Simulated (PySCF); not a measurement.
## Spin-rotation constants: `C[SiH2]O[Si](N)(N)C#N`, C$_{2}$H$_{9}$N$_{3}$OSi$_{2}$

Molfile (atoms numbered from 1):
```
C2H9N3OSi2
     RDKit          3D

 17 16  0  0  0  0  0  0  0  0999 V2000
    2.9234    0.4043    0.0772 C   0  0  0  0  0  0  0  0  0  0  0  0
    1.6508   -0.9978    0.1398 Si  0  0  0  0  0  4  0  0  0  0  0  0
    0.1763   -0.3255    0.0977 O   0  0  0  0  0  0  0  0  0  0  0  0
   -1.3714    0.1339   -0.0135 Si  0  0  0  0  0  4  0  0  0  0  0  0
   -1.8550    0.9838   -1.4224 N   0  0  0  0  0  0  0  0  0  0  0  0
   -2.3498   -1.2746    0.0652 N   0  0  0  0  0  0  0  0  0  0  0  0
   -1.5806    1.3608    1.3904 C   0  0  0  0  0  0  0  0  0  0  0  0
   -1.7180    2.0790    2.2712 N   0  0  0  0  0  0  0  0  0  0  0  0
    3.9352    0.0111    0.0940 H   0  0  0  0  0  0  0  0  0  0  0  0
    2.8186    1.0027   -0.8244 H   0  0  0  0  0  0  0  0  0  0  0  0
    2.8163    1.0739    0.9268 H   0  0  0  0  0  0  0  0  0  0  0  0
    1.7283   -1.7532    1.3927 H   0  0  0  0  0  0  0  0  0  0  0  0
    1.7433   -1.8775   -1.0293 H   0  0  0  0  0  0  0  0  0  0  0  0
   -2.0020    0.4646   -2.2713 H   0  0  0  0  0  0  0  0  0  0  0  0
   -1.4538    1.8839   -1.6242 H   0  0  0  0  0  0  0  0  0  0  0  0
   -2.1218   -1.9814    0.7438 H   0  0  0  0  0  0  0  0  0  0  0  0
   -3.3467   -1.1761   -0.0237 H   0  0  0  0  0  0  0  0  0  0  0  0
  1  2  1  0
  2  3  1  0
  3  4  1  0
  4  5  1  0
  4  6  1  0
  4  7  1  0
  7  8  3  0
  1  9  1  0
  1 10  1  0
  1 11  1  0
  2 12  1  0
  2 13  1  0
  5 14  1  0
  5 15  1  0
  6 16  1  0
  6 17  1  0
M  END
```

Method used: PySCF, GIAO B97-2/pcSseg-1 magnetisability, rotational g tensor and spin-rotation constants, non-relativistic, gas phase. Geometry: GFN2-xTB.

(1) Give the nuclear spin-rotation constants along the inertial axes (H = +C I·J) beside the isotropic shieldings.

(2) How do the rotational constants and the g tensor change when H9, H10, H11, H12, H13, H14, H15, H16, H17 are replaced by deuterium?

Answers

(1) Rotational constants 1.8631, 0.8661, 0.7422 GHz. A star marks the isotopologue with that one atom substituted, in its own axes.
| atom | isotope | Caa (kHz) | Cbb (kHz) | Ccc (kHz) | mean (kHz) | σ (ppm) |
| --- | --- | --- | --- | --- | --- | --- |
| N5 | 14N | 0.087 | 0.038 | 0.025 | 0.050 | 232.0 |
| N6 | 14N | 0.064 | 0.036 | 0.028 | 0.043 | 239.6 |
| N8 | 14N | 0.421 | 0.049 | 0.178 | 0.216 | -68.8 |
| H9 | 1H | 0.016 | -0.102 | -0.088 | -0.058 | 32.0 |
| H10 | 1H | -0.212 | -0.100 | 0.010 | -0.101 | 31.3 |
| H11 | 1H | -0.193 | 0.005 | -0.084 | -0.091 | 31.1 |
| H12 | 1H | -0.164 | -0.071 | 0.036 | -0.067 | 26.7 |
| H13 | 1H | -0.145 | 0.030 | -0.057 | -0.058 | 26.7 |
| H14 | 1H | -0.244 | -0.001 | -0.072 | -0.106 | 30.7 |
| H15 | 1H | -0.245 | -0.065 | -0.020 | -0.110 | 30.9 |
| H16 | 1H | -0.204 | -0.109 | 0.000 | -0.104 | 31.0 |
| H17 | 1H | 0.000 | -0.098 | -0.090 | -0.063 | 31.0 |
| C1 | 13C* | 0.193 | 0.106 | 0.090 | 0.130 | 185.7 |
| Si2 | 29Si* | -1.034 | -0.528 | -0.456 | -0.673 | 381.4 |
| O3 | 17O* | -0.255 | -0.079 | -0.069 | -0.134 | 267.1 |
| Si4 | 29Si* | -0.985 | -0.517 | -0.361 | -0.621 | 429.2 |
| C7 | 13C* | 0.736 | 0.065 | 0.327 | 0.376 | 62.9 |

For the geometry as given, no vibrational averaging.

(2) Constants 1.6336, 0.7627, 0.6684 GHz; g -0.0184, -0.0053, -0.0105, against -0.0199, -0.0063, -0.0116 before.

Run time: the PySCF run behind this (17 atoms in its input) took 37 s (wall time) on one thread of Arm Neoverse V1, with a peak memory of 0.89 GiB. The host was shared, so the time is rough.
